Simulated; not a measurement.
Reactions of `FC(F)[SiH3]`.

Program: an electronic-structure code. Geometries: PBE0-D4/def2-TZVP. ΔE: electronic, gas phase. CBS: MP2 limit from def2 TZ/QZ plus the TZ coupled-cluster correction, frozen cores. This one scheme is used for every species. Elements past krypton have def2 core potentials. For Mg, Sn outer-core shells are correlated without core-valence functions, which leaves a few kJ/mol of doubt a bond. One conformer a species, not always the lowest. Close contacts that the SMILES don't draw, and that count in the energies: S···Al 2.54 Å in `[AlH2][O]CS`; S···Al 2.50 Å in `[AlH2][O]CS[SiH3]`.

(1) Order these by ΔE at CCSD(T)/CBS, lowest first. (Best estimate.)
A. `FC(F)[SiH3]` + `[OH][SnH3]` → `[SiH3][O][SnH3]` + difluoromethane
B. `FC(F)[SiH3]` + `[AlH2][O]CS` → `[AlH2][O]CS[SiH3]` + difluoromethane
C. `FC(F)[SiH3]` + `OC(F)CF` → `FCC(F)OC(F)F` + SiH₄
D. `FC(F)[SiH3]` + `NCN` → `NCN[SiH3]` + difluoromethane
E. `FC(F)[SiH3]` + `OCF` → `FCOC(F)[SiH3]` + H–F
F. `FC(F)[SiH3]` + `OC(F)(F)F` → `FC(F)(F)O[SiH3]` + difluoromethane
G. `FC(F)[SiH3]` + `[OH][Mg][F]` → `[F][Mg][O][SiH3]` + difluoromethane

Largest T1 diagnostic: 0.014, for `[OH][SnH3]`.

## Answers

(1) G (-37.3 kcal/mol), A (-33.7 kcal/mol), F (-28.4 kcal/mol), B (-22.0 kcal/mol), D (-19.0 kcal/mol), E (-4.6 kcal/mol), C (-1.0 kcal/mol).

Wall-clock times of runs on species here (2 to 12 atoms): PBE0-D4/def2-TZVP relaxation (18 runs), 0.76 to 57 s each on 2 to 4 threads, plus one NVIDIA H100 GPU for one of the runs; PBE0-D4/def2-TZVP vibrational analysis (14 runs), 1.2 s to 3.9 min each on 2 to 4 threads. They ran on various AMD EPYC and Arm Neoverse processors (where recorded). Some hosts and some GPUs were shared, and the program was a development build.
